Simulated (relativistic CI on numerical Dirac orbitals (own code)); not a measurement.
## Crystal-field levels of Cf⁴⁺, 5f8

Calculated by Dirac-Coulomb-Breit CI, KLI orbitals optimised for each configuration, model QED, one configuration in a parametric crystal field, unscaled Slater integrals (own radial code). With so little scaling, terms lie 10 to 35 % too far apart, which can change the order of excited levels.

Field parameters in Wybourne normalisation. The field is a parameter set, without covalency.

S and J are read from ⟨S²⟩ = S(S + 1) and ⟨J²⟩ = J(J + 1) of each level; they are not fictitious spins.

D4h, B20 = 7450, B40 = 3980, B44 = 1820, B60 = 260, B64 = -3420 cm⁻¹, the lowest 16 levels:

```tsv
E (cm⁻¹)	Degeneracy	Irrep	S	J
0.0	1	B2	2.79	5.99
0.1	1	B1	2.79	5.99
659	2	E	2.79	5.98
1374	1	A1	2.79	5.95
1393	1	A2	2.79	5.96
2125	2	E	2.79	5.92
2666	1	B2	2.78	5.88
3074	1	B1	2.79	5.91
3449	2	E	2.77	5.87
3639	1	A1	2.76	5.84
6198	1	A2	2.75	4.53
6251	2	E	2.85	4.96
6451	1	A1	2.74	4.56
6495	1	B1	2.71	4.27
6554	2	E	2.73	4.37
7419	1	A1	2.63	4.07
```

D3h, B20 = 0, B40 = -780, B60 = -560, B66 = -570 cm⁻¹, the lowest 16 levels:

| E (cm⁻¹) | Degeneracy | S | J |
| --- | --- | --- | --- |
| 0.0 | 1 | 2.79 | 6.00 |
| 4.4 | 1 | 2.79 | 6.00 |
| 8.6 | 1 | 2.79 | 6.00 |
| 19.1 | 2 | 2.79 | 6.00 |
| 57.0 | 2 | 2.79 | 6.00 |
| 91.8 | 1 | 2.79 | 6.00 |
| 93.9 | 2 | 2.79 | 6.00 |
| 110 | 1 | 2.79 | 6.00 |
| 123 | 2 | 2.79 | 6.00 |
| 5453 | 1 | 2.86 | 5.00 |
| 5493 | 2 | 2.84 | 4.92 |
| 5505 | 1 | 2.80 | 4.78 |
| 5579 | 2 | 2.84 | 4.92 |
| 5586 | 1 | 2.59 | 4.00 |
| 5603 | 2 | 2.84 | 4.92 |
| 5659 | 2 | 2.86 | 5.00 |

The next free-ion level lies 5527 cm⁻¹ above the lowest; the field splits the ground level into components whose J stays near 6 as long as their spread is small against that gap.

Levels of this model without a field, named by their leading LS term: 7F_6 0, 7F_5 5527, 7F_4 5699, 7F_3 8928, 7F_2 9832, 7F_1 11342, 7F_0 11721, 5D_4 19608 cm⁻¹.
